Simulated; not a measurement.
Values are calculated unless marked as measured or tabulated.
Q: These are the eigenvalues of the occupied orbitals of an atom or ion with whole-number occupations (eV). Code: a radial shooting solver on a logarithmic mesh with Libxc functionals. Model: Dirac Kohn-Sham, PBE, spin-unpolarised, spherical densities, finite nucleus; Fermi nuclear charge, rms radius of each element as measured or else 0.836 A^(1/3) + 0.57 fm.

1s1/2: -115753.9
2s1/2: -21709.15
2p1/2: -20959.83
2p3/2: -17133.31
3s1/2: -5562.453
3p1/2: -5216.668
3p3/2: -4335.061
3d3/2: -3778.998
3d5/2: -3600.078
4s1/2: -1498.209
4p1/2: -1341.431
4p3/2: -1111.441
4d3/2: -859.4932
4d5/2: -817.1600
4f5/2: -486.2695
4f7/2: -475.2277
5s1/2: -415.6266
5p1/2: -354.3922
5p3/2: -299.3008
5d3/2: -208.4106
5d5/2: -199.9900
6s1/2: -142.7244
6p1/2: -122.3251
6p3/2: -109.6429

Which element is it, and in what charge state? The configuration may be excited. Open shells, if any, fill j = l - 1/2 first.

A: Z = 92, uranium, charge +8: U8+ in [Hg] 6p4. The list shows which subshells hold electrons but not how many an open one holds; the 1s level, -4253.9 hartree, gives Z - s = 92.2 by -(Z - s)^2/2, which with screening and relativity narrows Z to a few neighbours, and the depths of the outer levels then fix element, charge and occupations together.

Time and hardware: the run behind this took 0.19 s on one thread (processor not recorded).
